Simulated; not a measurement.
`C#[C][Al]([NH2])[NH2]` + H₂Se → `C#C[SeH]` + `[NH2][AlH][NH2]`  (substitution at a C–Al bond)

Program: an electronic-structure code. Geometries: PBE0-D4/def2-TZVP. ΔE: electronic, gas phase. CBS: MP2 limit from def2 TZ/QZ plus the TZ coupled-cluster correction, frozen cores. This one scheme is used for every species. DFT in def2-TZVPP. B3LYP here is the variant with VWN-RPA as its local correlation; programs differ in this. HSE06 is defined as in plane-wave codes. For Se outer-core shells are correlated without core-valence functions, which leaves a few kJ/mol of doubt a bond. Scalar relativity is left out up to krypton. Each species was taken in one conformer, which may not be the lowest.

```
             level  ΔE (kcal/mol)  difference from CCSD(T)/CBS
            PBE-D4           22.9                         -3.4
         revPBE-D4           22.8                         -3.5
           BLYP-D4           24.0                         -2.3
         r2SCAN-D4           25.6                         -0.7
            B97M-V           23.7                         -2.6
           PBE0-D4           24.2                         -2.1
          B3LYP-D4           25.0                         -1.3
        r2SCANh-D4           25.8                         -0.5
        r2SCAN0-D4           26.0                         -0.3
          HSE06-D4           24.2                         -2.1
          BHLYP-D4           26.3                          0.0
      CAM-B3LYP-D4           25.4                         -0.9
           ωB97X-V           24.9                         -1.4
           ωB97M-V           25.6                         -0.7
            B2PLYP           25.2                         -1.1
          PBE-QIDH           24.9                         -1.4
               PBE           22.8                         -3.5
            revPBE           22.9                         -3.4
              BLYP           23.9                         -2.4
              PBE0           24.0                         -2.3
             B3LYP           24.8                         -1.5
           r2SCANh           25.6                         -0.7
           r2SCAN0           25.8                         -0.5
             HSE06           24.0                         -2.3
             BHLYP           26.1                         -0.2
         CAM-B3LYP           25.2                         -1.1
           LC-ωPBE           24.3                         -2.0
       HF/def2-SVP           27.9                          1.6
      MP2/def2-SVP           25.7                         -0.6
     CCSD/def2-SVP           26.4                          0.1
  CCSD(T)/def2-SVP           26.0                         -0.3
     HF/def2-TZVPP           27.7                          1.4
    MP2/def2-TZVPP           24.9                         -1.4
SCS-MP2/def2-TZVPP           24.9                         -1.4
   CCSD/def2-TZVPP           26.1                         -0.2
CCSD(T)/def2-TZVPP           25.7                         -0.6
     HF/def2-QZVPP           27.7                          1.4
    MP2/def2-QZVPP           25.2                         -1.1
      HF/CBS(def2)           27.7                          1.4
     MP2/CBS(def2)           25.4                         -0.9
       CCSD(T)/CBS           26.3                            0
```

Largest T1 diagnostic among the species: 0.012.

Leaving LDA and LC-ωPBE aside and taking each functional with its dispersion term where it has one, the values spread over 3.5 kcal/mol, from revPBE-D4 to BHLYP-D4. LDA lies −0.7 kcal/mol from PBE without D4. In def2-TZVPP, CCSD(T) changes the Hartree–Fock value by −2.0 kcal/mol (the triples alone add −0.4 kcal/mol) and MP2 changes it by −2.8 kcal/mol.

CCSD(T)/CBS has its own doubt, a few kJ/mol and more with outer-core shells, so smaller differences from it don't rank the levels.

Wall times of runs on species here (3 to 10 atoms): BLYP-D4/def2-TZVPP single point (4 runs), 0.5 to 3.2 s each; PBE0-D4/def2-TZVPP single point (4 runs), 0.56 to 4.3 s each; B3LYP-D4/def2-TZVPP single point (4 runs), 0.81 to 7 s each; r2SCAN-D4/def2-TZVPP single point (4 runs), 1.3 to 7.5 s each; PBE0-D4/def2-TZVP relaxation (4 runs), 3.7 to 31 s each; CCSD(T)/def2-QZVPP single point (2 runs), 7.5 s to 8.8 min each. They ran on 2 to 4 threads of various AMD EPYC, Arm Neoverse and Intel Xeon processors. The hosts were shared with other jobs. The program was a development build.
